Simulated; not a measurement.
Reactions of `C[CH2][AlH][I]`.

Isolated molecules relaxed with PBE0-D4/def2-TZVP; ΔE leaves out vibrations. CCSD(T)/CBS adds triple-zeta CCSD(T) − MP2 to the extrapolated MP2 energy (def2 sets, frozen cores). This one scheme is used for every species. DFT in def2-TZVPP. Elements past krypton have def2 core potentials. For I, In, Sn outer-core shells are correlated without core-valence functions, which leaves a few kJ/mol of doubt a bond. One conformer a species, not always the lowest. Close contacts that the SMILES don't draw, and that count in the energies: O···B 1.68 Å in `BCO`; O···B 1.67 Å in `BC(O)CC`.

| reaction | CCSD(T)/CBS(def2) (kJ/mol) |
| --- | --- |
| `C[CH2][AlH][I]` + `OB([SiH3])Cl` → `COB([SiH3])Cl` + `[CH3][AlH][I]` | ? |
| `C[CH2][AlH][I]` + `[NH2][InH][Cl]` → `C[CH2][In]([NH2])[Cl]` + `[AlH2][I]` | 11 |
| `C[CH2][AlH][I]` + `[OH][Sn]([F])([F])[F]` → `C[O][Sn]([F])([F])[F]` + `[CH3][AlH][I]` | 43 |
| `C[CH2][AlH][I]` + `FBS` → `CCB(F)S` + `[AlH2][I]` | -8 |
| `C[CH2][AlH][I]` + `BCO` → `[AlH2][I]` + `BC(O)CC` | 16 |

Q: Fill in the missing values. (Best estimate.)

A: The calculation gave: `C[CH2][AlH][I]` + `OB([SiH3])Cl` → `COB([SiH3])Cl` + `[CH3][AlH][I]`: +35.9 kJ/mol.

Largest T1 diagnostic: 0.015, for `[OH][Sn]([F])([F])[F]`.

Wall times of runs on species here (4 to 14 atoms): PBE0-D4/def2-TZVPP single point (13 runs), 0.6 to 23 s each on 2 to 4 threads, plus one NVIDIA H100 GPU for one of the runs; PBE0-D4/def2-TZVP vibrational analysis (9 runs), 4.3 s to 2.4 min each on 2 to 4 threads. They ran on various AMD EPYC and Arm Neoverse processors (where recorded). Some hosts and some GPUs were shared with other jobs. The program was a development build.
